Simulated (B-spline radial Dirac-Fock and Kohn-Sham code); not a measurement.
## Form factor and incoherent scattering function of Db⁹⁹⁺

System: the Db⁹⁹⁺ ion in the configuration [He] 2s2 2p2 (predicted ground configuration).

Calculated with a B-spline atomic structure program, using relativistic Hartree-Fock (Dirac-Fock) wave functions, averaged over the configuration. f₀ is the Fourier transform of the spherical electron density, S the Waller-Hartree incoherent function, and s = sin θ/λ.

```
s (Å⁻¹)     f₀      S
      0  6.000  0.000
   0.05  6.000  0.000
    0.1  5.999  0.001
   0.15  5.998  0.002
    0.2  5.997  0.004
   0.25  5.996  0.007
    0.3  5.994  0.010
   0.35  5.991  0.013
    0.4  5.989  0.017
   0.45  5.986  0.021
    0.5  5.982  0.026
    0.6  5.975  0.038
    0.7  5.965  0.052
    0.8  5.955  0.067
    0.9  5.943  0.085
      1  5.930  0.104
    1.1  5.915  0.126
    1.2  5.899  0.150
    1.4  5.863  0.202
    1.6  5.822  0.262
    1.8  5.777  0.328
      2  5.726  0.401
    2.5  5.581  0.607
      3  5.412  0.842
    3.5  5.223  1.097
      4  5.019  1.366
      5  4.581  1.911
      6  4.132  2.429
```

f₀ starts at the number of electrons, 6. The sum of ⟨r²⟩ over the electrons is 0.009642 bohr².
